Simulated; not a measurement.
Reactions of BFGeH$_{4}$O, SMILES `B[O][GeH2][F]`.

Calculated with an electronic-structure code (gas phase, PBE0-D4/def2-TZVP geometries, no zero-point term in ΔE). CCSD(T)/CBS is the MP2 limit (def2-TZVPP, def2-QZVPP) plus CCSD(T) − MP2 in def2-TZVPP, frozen cores. This one scheme is used for every species. For Ge, Se outer-core shells are correlated without core-valence functions, which leaves a few kJ/mol of doubt a bond. Scalar relativity is left out up to krypton. One conformer a species, not always the lowest. Close contacts that the SMILES don't draw, and that count in the energies: S···B 2.13 Å in `BC(C)=S`.

(1) Order these by ΔE at CCSD(T)/CBS, lowest first. (Best estimate.)
A. `B[O][GeH2][F]` + CH₃NH₂ → `BNC` + `[OH][GeH2][F]`
B. `B[O][GeH2][F]` + `N=C[SiH3]` → `[F][GeH2]/[N]=C/[SiH3]` + `BO`
C. `B[O][GeH2][F]` + `[SiH3][GeH3]` → `B[SiH2][GeH3]` + `[OH][GeH2][F]`
D. `B[O][GeH2][F]` + `CC[SeH]` → `B[Se]CC` + `[OH][GeH2][F]`
E. `B[O][GeH2][F]` + H₂O → `[OH][GeH2][F]` + `BO`
F. `B[O][GeH2][F]` + `CC=S` → `BC(C)=S` + `[OH][GeH2][F]`

Largest T1 diagnostic: 0.019, for `BC(C)=S`.

Results:

(1) A (-19.4 kJ/mol), E (-1.7 kJ/mol), B (+21.1 kJ/mol), D (+35.4 kJ/mol), F (+99.4 kJ/mol), C (+151.8 kJ/mol).

Wall times of runs on species here (3 to 11 atoms): PBE0-D4/def2-TZVPP single point (14 runs), 0.2 to 4.7 s each; PBE0-D4/def2-TZVP vibrational analysis (12 runs), 0.8 s to 2.6 min each. They ran on 2 to 4 threads of various AMD EPYC and Arm Neoverse processors (where recorded). Some hosts were shared with other jobs. The program was a development build.
